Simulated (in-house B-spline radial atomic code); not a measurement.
# Ionising U LXXXVII (U86+) with different functionals

Computed with a B-spline radial code for spherical atoms: four-component Dirac-Coulomb Hamiltonian, Fermi nucleus of rms radius 5.8571 fm, spin-restricted, spherical fractional occupations for the functionals. The ionisation energy is the difference of two self-consistent energies, [He] 2s2 2p2 → [He] 2s2 2p1, without Breit or QED terms; ε is the level of the shell that loses the electron (mean over j). The electron is taken from both j subshells in proportion to 2j + 1, so the result is a j average, not the step between ground levels.

```tsv
method	rung	ΔSCF (eV)	-ε(2p) (eV)
LDA exchange-only	LDA	28479.2	28248.7
BLYP	GGA	?	?
AM05	GGA	?	?
OLYP	GGA	28494.9	28266.3
```

(1) What does BLYP give?

(2) What does AM05 give?

(3) How do they compare with the NIST value?

Results:

(1) ΔSCF 28496.4 eV, and -ε(2p) = 28265.6 eV.

(2) ΔSCF 28481.2 eV, and -ε(2p) = 28251.1 eV.

(3) NIST lists 31060 eV ± 240 (tabulated theory, ground level to ground level). Errors run from -2580.8 to -2563.6 eV. The correlated functionals all miss on the same side by more than they spread, so the cause is common to them (Breit-QED terms, spin polarisation, the choice among j levels, multiplet and fine-structure energies, or a listed next ion that isn't the cheapest removal here) and closeness doesn't rank the functionals.

Timing: 4 timed runs behind this needed 0.26 to 0.57 s of wall time each, on one thread (processor not recorded).
